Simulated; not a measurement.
Values are calculated unless marked as measured or tabulated.
Species: Ne V. Configuration: [He] 2s2 2p2.

Code: a radial shooting solver on a logarithmic mesh with Libxc functionals. Model: non-relativistic Kohn-Sham, TPSS, spin-polarised, spherical densities, point nucleus; open shells are filled with parallel spins first; meta-GGA in the generalised Kohn-Sham scheme.

Energy parts (Ry):
total: -241.46488
kinetic: 241.15219
electron-nucleus: -534.58640
Hartree: 71.39782
exchange-correlation: -19.42849

Orbitals (lengths in bohr, moments of r in powers of bohr; r(90%) holds 90 % of the orbital's charge):
| orbital | occ. | eigenvalue (Ry) | <r^2> | r(90%) | <r^4> | <1/r> |
|---|---|---|---|---|---|---|
| 1s up | 1 | -70.33204 | 0.03354 | 0.282 | 0.002920 | 9.615 |
| 1s down | 1 | -70.10080 | 0.03324 | 0.281 | 0.002864 | 9.641 |
| 2s up | 1 | -9.87693 | 0.6771 | 1.17 | 0.7997 | 1.925 |
| 2s down | 1 | -9.35402 | 0.7056 | 1.20 | 0.8755 | 1.877 |
| 2p up | 2 | -8.25225 | 0.6037 | 1.15 | 0.7371 | 1.836 |
| 2p down | 0 | -7.65405 | 0.6474 | 1.19 | 0.8578 | 1.788 |

The highest occupied level is 2p up at -112.28 eV. Spin moment in Bohr magnetons: 2. Summed over all electrons, <r^2> = 2.657 bohr^2, which gives a Langevin (diamagnetic) susceptibility term of -2.1 x 10^-6 cm^3/mol. For comparison, the ionisation energy in NIST's Atomic Spectra Database is 126.25 eV (measured). In exact Kohn-Sham theory the highest level is minus the ionisation energy, but local and semilocal functionals leave it too shallow, through self-interaction and a potential that decays too fast; potentials with the right tail come closer. Virial ratio -V/T = 2.00130. The spin density at the nucleus is 0.080 e/bohr^3 (1s -1.282, 2s 1.362), a Fermi contact field of 4.22 T. The electron density at the nucleus is 634.3 e/bohr^3.

Cost: the run behind this took 0.11 s (wall time) on one thread (processor not recorded).
